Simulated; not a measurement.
Values are calculated unless marked as measured or tabulated.
Q: Valence configurations of the berkelium ion Bk+ (all share [Rn]). Code: a radial shooting solver on a logarithmic mesh with Libxc functionals. Model: scalar-relativistic Kohn-Sham, PBE, spin-polarised, spherical densities, point nucleus; open shells are filled with parallel spins first (spin-orbit coupling, left out, can overturn this in heavy ions). Order these by energy: 5f9 7s0.5 7p0.5; 5f10; 5f8.5 7s1.5; 5f8 6d1 7s1; 5f9 6d1; 5f8 7s2; 5f9 6d0.5 7s0.5; 5f9 7s1; 5f9 7p1; 5f8 7s1 7p1.

A: From the lowest, in eV above it: 5f9 7s1 0.000; 5f8.5 7s1.5 0.265; 5f8 7s2 1.316; 5f9 6d0.5 7s0.5 1.335; 5f9 7s0.5 7p0.5 2.149; 5f8 6d1 7s1 2.306; 5f10 2.490; 5f9 6d1 2.693; 5f9 7p1 4.304; 5f8 7s1 7p1 5.270. NIST lists [Rn] 5f9 7s1 as the ground configuration; this level of theory agrees among the configurations tried. The energies are those of spherical high-spin densities, not of single terms.

Time and hardware: 10 timed runs behind this took 0.38 to 0.41 s of wall time each (median 0.4 s), on one thread (processor not recorded).
